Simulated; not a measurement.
Values are calculated unless marked as measured or tabulated.
Polarisability of the polonium ion Po+, [Hg] 6p3, at imaginary frequency. Level of theory: scalar-relativistic Kohn-Sham, LDA (Slater exchange, Perdew-Wang correlation), spin-polarised, spherical densities, finite nucleus; open shells are filled with parallel spins first (spin-orbit coupling, left out, can overturn this in heavy ions); Fermi nuclear charge, rms radius 5.5628 fm (a radial shooting solver on a logarithmic mesh with Libxc functionals). Response by self-consistent Sternheimer equations with the Hartree and adiabatic LDA kernel, the relativistic mass of each level held fixed and spin-orbit coupling left out.

w (hartree)  alpha1(iw) (bohr^3)
0.00266                    25.76
0.0143                     25.73
0.0360                     25.58
0.0697                     25.09
0.118                      23.95
0.186                      21.80
0.280                      18.49
0.413                      14.39
0.605                      10.26
0.892                      6.792
1.35                       4.223
2.12                       2.429
3.59                       1.200
6.94                      0.4473
17.5                      0.1054

Static values: alpha1 = 25.76 bohr^3 (3.817 angstrom^3; uncoupled 40.53).

Timing: the run behind this took 2.2 s of wall time on one thread (processor not recorded).
